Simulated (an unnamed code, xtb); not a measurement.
PBE-D3(BJ) against CCSD(T) for [SnH3]+, multiplicity 1. Each level is taken at its own relaxed geometries (xtb for GFN-FF, GFN1-xTB, GFN2-xTB; the unnamed code for the rest; where no basis is named, def2-TZVP with def2 ECPs; correlated levels with the program's default frozen cores; DFT functionals carry a dispersion term only where D3 is named).

The structure compared is the lowest at CCSD(T) among those that both levels reach and that pass the checks made (modes over 15 cm⁻¹, clear bonding, no singlet with degenerate open orbitals and, where defined, T1 under 0.022 for singlets or 0.03 for open shells and <S²> within 0.1 of the pure value). Its geometry at CCSD(T):

```xyz
4

Sn     0.0000     0.0000     0.0000
H     -0.8400     0.0000     1.4550
H     -0.8400     0.0000    -1.4550
H      1.6800     0.0000     0.0000
```
Charge +1, spin multiplicity 1.

```
quantity                               GFN-FF  GFN1-xTB  GFN2-xTB  HF/STO-3G     HF  PBE-D3(BJ)    MP2  CCSD(T)
-------------------------------------  ------  --------  --------  ---------  -----  ----------  -----  -------
mean Sn–H bond (Å)                      1.730     1.662     1.734      1.632  1.678           ?  1.668    1.680
highest mode (cm⁻¹)                         -      2004      1528       2288   2154           ?   2150     2083
harmonic zero-point energy (kcal/mol)       -     11.00      8.39      13.33  12.35           ?  12.18    11.79
```

Question: Estimate the withheld PBE-D3(BJ) values from the levels shown.

Answer: 
- mean Sn–H bond (Å), PBE-D3(BJ): 1.702
- highest mode (cm⁻¹), PBE-D3(BJ): 1973
- harmonic zero-point energy (kcal/mol), PBE-D3(BJ): 11.16

PBE-D3(BJ) − CCSD(T): mean Sn–H bond (Å) +0.022; highest mode (cm⁻¹) -110; harmonic zero-point energy (kcal/mol) -0.64.

A dash: that level gave no like point that passes the checks, or, for GFN-FF, its modes and saddle points are not compared.

The ab initio and DFT runs are restricted. Only some starts were tried; other isomers or loose complexes may lie lower. Modes are matched by rank, not by symmetry. 

CCSD(T) is a level with limits of its own, so these are differences from it and not errors. Differences are taken before rounding.
HF/STO-3G: All electrons are treated without relativity.
CCSD(T): Frozen orbitals beyond the core potentials: 4.
GFN-FF builds its bonding topology from the geometry at which each relaxation starts.
Bonds are judged by distance (1.2 times the sum of covalent radii, 1.32 for bridging hydrogen, 1.5 where pieces are held stiffly; atoms across a flat four-ring of two O, N, S or halogen bridges, and doubly bridged s-block atoms, are not joined).
